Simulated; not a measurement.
Consider the isomerisation: `NC(F)([SiH3])BO` → `CBO[SiH](N)F`.

Gas-phase electronic energies from the program, PBE0-D4/def2-TZVP geometries. CBS: MP2 limit from def2 TZ/QZ plus the TZ coupled-cluster correction, frozen cores. DFT in def2-TZVPP. One conformer a species, not always the lowest.

```
          species  r2SCAN energy (Eh)
`NC(F)([SiH3])BO`          -586.47122
   `CBO[SiH](N)F`          -586.64937
```

Problem. Work out ΔE.

Solution. ΔE = (-586.64937) − (-586.47122) = -0.17815 Eh = -467.7 kJ/mol. CCSD(T)/CBS gives -481.0 kJ/mol.

Largest T1 diagnostic among the species: 0.013.

The D4 term adds +4.9 kJ/mol with B3LYP and +2.6 kJ/mol with PBE0; it sums over pairs of atoms, weighted by their polarisabilities, and B3LYP, whose exchange is more repulsive, gets the larger term. In def2-TZVPP, CCSD(T) changes the Hartree–Fock value by +38.3 kJ/mol (the triples alone add +8.0 kJ/mol) and MP2 changes it by +21.3 kJ/mol.

B3LYP here is the variant with VWN-RPA as its local correlation; programs differ in this.

Wall-clock times of runs on species here (13 atoms): PBE0-D4/def2-TZVPP single point (2 runs), 1.9 to 2.2 s each; PBE0-D4/def2-TZVP relaxation (2 runs), 22 to 32 s each. They ran on one NVIDIA H100 GPU, with 2 threads of AMD EPYC 7R13. The hosts and some GPUs were shared, so the times are rough. The program was a development build.
